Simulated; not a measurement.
Relaxation of W(CH)(OH)3 (CH4O3W) with RKS PBE0-D4/def2-SVP.

```sh
$ dft run in.yaml --threads 4 --pin off --events-out ev --progress --plain --max-ram 3916MiB
```

```yaml
crystal:
  periodic: [false, false, false]
  atoms:
    - {symbol: W, position_ang: [-0.005000, -0.003730, -0.352830]}
    - {symbol: C, position_ang: [0.022160, 0.010490, 1.498620]}
    - {symbol: H, position_ang: [0.040320, 0.016790, 2.576010]}
    - {symbol: O, position_ang: [1.812480, 0.444090, -0.885770]}
    - {symbol: H, position_ang: [2.640420, 0.649180, -0.430260]}
    - {symbol: O, position_ang: [-1.315430, 1.352450, -0.840840]}
    - {symbol: H, position_ang: [-1.889100, 1.962370, -0.357110]}
    - {symbol: O, position_ang: [-0.537480, -1.809570, -0.839280]}
    - {symbol: H, position_ang: [-0.768360, -2.622070, -0.368540]}
basis:
  gaussian: {orbitals: def2-SVP}
hamiltonian: {xc: pbe0, dispersion: d4}
scf: {omitted_lower_state_checks: [starts]}
output: {orbitals: {seedname: orbitals}}
relax: {f_tol: 0.02, max_steps: 100}
```

Run time 6 s (4 threads of Intel Xeon 6975P-C on a shared host).

Positions (Å) and forces (eV/Å) at steps 1, 2, 3, 4, 5 of 5:

```xyz
9
step=1 energy=-9057.0010 eV
W    -0.005   -0.004   -0.353    0.045    0.100    4.324
C     0.022    0.010    1.499   -0.072   -0.052   -5.300
H     0.040    0.017    2.576    0.008    0.003    0.598
O     1.812    0.444   -0.886   -1.380   -0.345   -0.010
H     2.640    0.649   -0.430   -0.478   -0.117    0.168
O    -1.315    1.352   -0.841    1.002   -1.046   -0.035
H    -1.889    1.962   -0.357    0.343   -0.355    0.149
O    -0.537   -1.810   -0.839    0.390    1.335   -0.051
H    -0.768   -2.622   -0.369    0.141    0.477    0.159
9
step=2 energy=-9057.4868 eV
W    -0.005    0.000   -0.287   -0.018   -0.039   -1.620
C     0.022    0.007    1.434    0.021    0.021    1.463
H     0.041    0.011    2.524    0.000    0.000    0.107
O     1.718    0.422   -0.895    0.602    0.150   -0.024
H     2.520    0.620   -0.400   -0.104   -0.027    0.032
O    -1.248    1.284   -0.855   -0.428    0.448    0.010
H    -1.803    1.874   -0.334    0.067   -0.070    0.020
O    -0.511   -1.716   -0.849   -0.175   -0.598   -0.025
H    -0.733   -2.502   -0.338    0.034    0.114    0.035
9
step=3 energy=-9057.5395 eV
W    -0.005   -0.002   -0.338   -0.002    0.013    0.149
C     0.021    0.008    1.408    0.002   -0.003   -0.023
H     0.040    0.013    2.499   -0.001    0.001    0.029
O     1.746    0.428   -0.896    0.171    0.041   -0.105
H     2.527    0.621   -0.367   -0.118   -0.029    0.053
O    -1.268    1.304   -0.853   -0.117    0.120   -0.090
H    -1.807    1.878   -0.299    0.082   -0.084    0.043
O    -0.519   -1.744   -0.850   -0.053   -0.180   -0.109
H    -0.734   -2.508   -0.305    0.036    0.122    0.054
9
step=4 energy=-9057.5477 eV
W    -0.006   -0.002   -0.355    0.002    0.007    0.247
C     0.021    0.008    1.392    0.001   -0.003   -0.087
H     0.039    0.012    2.485   -0.001    0.001   -0.009
O     1.752    0.430   -0.901    0.080    0.020   -0.093
H     2.514    0.618   -0.345   -0.074   -0.018    0.043
O    -1.273    1.309   -0.858   -0.054    0.054   -0.085
H    -1.798    1.870   -0.279    0.050   -0.051    0.037
O    -0.521   -1.750   -0.856   -0.027   -0.087   -0.096
H    -0.729   -2.494   -0.283    0.023    0.078    0.043
9
step=5 energy=-9057.5539 eV
W    -0.006   -0.002   -0.371    0.000    0.000   -0.006
C     0.022    0.006    1.374    0.000    0.000   -0.018
H     0.039    0.010    2.467    0.000    0.000    0.006
O     1.756    0.431   -0.914    0.001    0.000    0.008
H     2.488    0.611   -0.315   -0.004   -0.001   -0.002
O    -1.276    1.312   -0.869    0.000    0.001    0.008
H    -1.780    1.851   -0.252    0.003   -0.003   -0.002
O    -0.523   -1.755   -0.868    0.000   -0.001    0.007
H    -0.720   -2.466   -0.252    0.001    0.004   -0.001
```

In the def2 sets W takes a core potential; there is no spin–orbit coupling. The restricted singlet is unstable towards broken spin symmetry in Hartree–Fock (as tested in another run); at PBE0-D4/def2-SVP this wasn't settled.
